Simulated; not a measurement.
The thorium ion Th+, configuration [Rn] 6d1 7s2 (the NIST ground configuration).

All-electron calculation, Dirac Kohn-Sham, Slater X-alpha with alpha = 0.801, spin-unpolarised, spherical densities, finite nucleus; open shells fill j = l - 1/2 first; Fermi nuclear charge, rms radius 5.7848 fm. Program: a radial shooting solver on a logarithmic mesh with Libxc functionals.

Energy parts (eV):
part                   energy
total              -723469.53
kinetic             874850.66
electron-nucleus  -1854643.53
Hartree             270624.77
exchange            -14301.43

Orbitals (lengths in bohr, moments of r in powers of bohr; r(max) is where P^2 peaks):
| orbital | occ. | eigenvalue (eV) | r(max) | <1/r> | <r> | <r^4> |
|---|---|---|---|---|---|---|
| 1s1/2 | 2 | -109796.6 | 0.008453 | 117.8 | 0.01411 | 2.203e-07 |
| 2s1/2 | 2 | -20378.54 | 0.05019 | 29.67 | 0.05843 | 0.00003016 |
| 2p1/2 | 2 | -19670.71 | 0.03597 | 29.67 | 0.04740 | 0.00001729 |
| 2p3/2 | 4 | -16226.83 | 0.04465 | 22.24 | 0.05735 | 0.00003156 |
| 3s1/2 | 2 | -5121.944 | 0.1414 | 10.83 | 0.1520 | 0.001073 |
| 3p1/2 | 2 | -4793.514 | 0.1309 | 10.75 | 0.1428 | 0.0009102 |
| 3p3/2 | 4 | -4003.780 | 0.1482 | 8.790 | 0.1607 | 0.001412 |
| 3d3/2 | 4 | -3468.568 | 0.1141 | 8.697 | 0.1387 | 0.0008975 |
| 3d5/2 | 6 | -3306.056 | 0.1187 | 8.291 | 0.1440 | 0.001019 |
| 4s1/2 | 2 | -1297.333 | 0.3150 | 4.643 | 0.3310 | 0.02201 |
| 4p1/2 | 2 | -1148.974 | 0.3109 | 4.540 | 0.3294 | 0.02247 |
| 4p3/2 | 4 | -944.7645 | 0.3448 | 3.861 | 0.3655 | 0.03363 |
| 4d3/2 | 4 | -704.0894 | 0.3327 | 3.682 | 0.3630 | 0.03572 |
| 4d5/2 | 6 | -666.1772 | 0.3426 | 3.539 | 0.3739 | 0.04000 |
| 4f5/2 | 6 | -349.6865 | 0.2926 | 3.266 | 0.3654 | 0.04443 |
| 4f7/2 | 8 | -339.9614 | 0.2970 | 3.212 | 0.3709 | 0.04697 |
| 5s1/2 | 2 | -293.3829 | 0.6584 | 2.048 | 0.6951 | 0.4102 |
| 5p1/2 | 2 | -236.3698 | 0.6785 | 1.938 | 0.7246 | 0.4976 |
| 5p3/2 | 4 | -189.0636 | 0.7503 | 1.689 | 0.8034 | 0.7516 |
| 5d3/2 | 4 | -104.8974 | 0.8165 | 1.466 | 0.9062 | 1.315 |
| 5d5/2 | 6 | -97.8868 | 0.8404 | 1.414 | 0.9343 | 1.488 |
| 6s1/2 | 2 | -54.2360 | 1.402 | 0.8756 | 1.520 | 9.460 |
| 6p1/2 | 2 | -37.4950 | 1.528 | 0.7796 | 1.690 | 15.04 |
| 6p3/2 | 4 | -29.2263 | 1.711 | 0.6788 | 1.905 | 24.47 |
| 6d3/2 | 1 | -10.1288 | 2.268 | 0.4681 | 2.730 | 119.9 |
| 6d5/2 | 0 | -9.4558 | 2.356 | 0.4485 | 2.842 | 140.7 |
| 7s1/2 | 2 | -10.1301 | 3.301 | 0.3456 | 3.662 | 322.4 |

The highest occupied level is 6d3/2 at -10.129 eV. The density falls to 0.001 e/bohr^3 at r = 5.04 bohr.

The calculation behind this took 0.17 s on one thread (processor not recorded).
